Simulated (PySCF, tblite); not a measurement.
Isomers of C5H12Si3. Calculated harmonic vibrations of the isolated species, GFN2-xTB (tblite), most abundant isotopes, no scaling. Errors from tens to a few hundred cm⁻¹ against measured bands are possible. Modes of hydrogen on silicon can be 10 to 20 % off. One conformer each.

Electronic energies: PBE0/pcSseg-1 single points on the GFN2-xTB geometries (PySCF, gas phase).

| SMILES | electronic energy, lowest = 0 (kJ/mol) |
| --- | --- |
| C=C1C=CC[Si@@H]([SiH3])[SiH2]1 | 24.4 |
| C#C[Si@@H]([SiH2]C)[SiH]1CC1 | 148.9 |
| C#C[SiH2][Si@@H]1C[SiH2][C@H]1C | 90.8 |
| C#C[Si@H](C=C)C([SiH3])[SiH3] | 141.6 |
| C#CC1[SiH2]C[SiH2]C[SiH2]1 | 0.0 |
| C#C[Si]([SiH3])([SiH3])C(=C)C | 159.9 |
| CC#C[Si@H]1[SiH2][C@H](C)[SiH2]1 | 81.0 |

**Question.** How do GFN2-xTB zero-point energies change the relative energies?

**Answer.** 
```
                          SMILES  ZPE (kJ/mol)  of it from modes above 1550 cm⁻¹  electronic (kJ/mol)  with ZPE, lowest = 0 (kJ/mol)  lowest mode (cm⁻¹)  rings
      C#CC1[SiH2]C[SiH2]C[SiH2]1         363.4                             201.7                  0.0                            0.0                  51      1
  C=C1C=CC[Si@@H]([SiH3])[SiH2]1         366.7                             206.6                 24.4                           27.6                  17      1
CC#C[Si@H]1[SiH2][C@H](C)[SiH2]1         370.7                             203.6                 81.0                           88.3                  19      1
 C#C[SiH2][Si@@H]1C[SiH2][C@H]1C         368.3                             206.1                 90.8                           95.7                  9i      1
   C#C[Si@H](C=C)C([SiH3])[SiH3]         349.1                             208.7                141.6                          127.2                  28      0
    C#C[Si@@H]([SiH2]C)[SiH]1CC1         372.1                             212.7                148.9                          157.6                  15      1
   C#C[Si]([SiH3])([SiH3])C(=C)C         356.9                             213.8                159.9                          153.3                  29      0
```

The zero-point energies span 23.0 kJ/mol, from `C#C[Si@H](C=C)C([SiH3])[SiH3]` to `C#C[Si@@H]([SiH2]C)[SiH]1CC1`. Slightly imaginary modes are left out of the zero-point energy: `C#C[SiH2][Si@@H]1C[SiH2][C@H]1C` 8.8i cm⁻¹. The lowest isomer stays, but the order above it changes.

**Question.** And how do the electronic energies of GFN2-xTB itself compare?

**Answer.** `C#CC1[SiH2]C[SiH2]C[SiH2]1` 5.8; `C=C1C=CC[Si@@H]([SiH3])[SiH2]1` 0.0; `CC#C[Si@H]1[SiH2][C@H](C)[SiH2]1` 88.1; `C#C[SiH2][Si@@H]1C[SiH2][C@H]1C` 116.1; `C#C[Si@H](C=C)C([SiH3])[SiH3]` 128.2; `C#C[Si@@H]([SiH2]C)[SiH]1CC1` 200.6; `C#C[Si]([SiH3])([SiH3])C(=C)C` 130.4 kJ/mol, lowest = 0. Against the energies above, taken from the same isomer `C#CC1[SiH2]C[SiH2]C[SiH2]1`, the largest difference is 45.9 kJ/mol.

**Question.** What do entropy and thermal enthalpy add at 298.15 K and 1 bar (rigid rotor, harmonic oscillator, one conformer each)?

**Answer.** 
```tsv
SMILES	point group	symmetry number	S (J/(mol K))	H − H(0) (kJ/mol)	ZPE + H − H(0) − TS (kJ/mol)
C#CC1[SiH2]C[SiH2]C[SiH2]1	Cs	1	438.5	33.70	266.4
C#C[Si@H](C=C)C([SiH3])[SiH3]	C1	1	496.9	39.34	240.3
C#C[Si]([SiH3])([SiH3])C(=C)C	C1	1	516.4	41.54	244.5
```

Not tabulated: `C=C1C=CC[Si@@H]([SiH3])[SiH2]1` (lowest mode only 16 cm⁻¹); `CC#C[Si@H]1[SiH2][C@H](C)[SiH2]1` (lowest mode only 19 cm⁻¹); `C#C[SiH2][Si@@H]1C[SiH2][C@H]1C` (lowest mode only 9i cm⁻¹); `C#C[Si@@H]([SiH2]C)[SiH]1CC1` (lowest mode only 15 cm⁻¹).

Wall-clock times with 20 atoms in the input: PBE0/pcSseg-1 NMR shielding in PySCF (7 runs), 65 s to 1.8 min each. They ran on one thread of Arm Neoverse N1 or Arm Neoverse V1. Each time covers all that its run computed. The hosts were shared with other jobs.
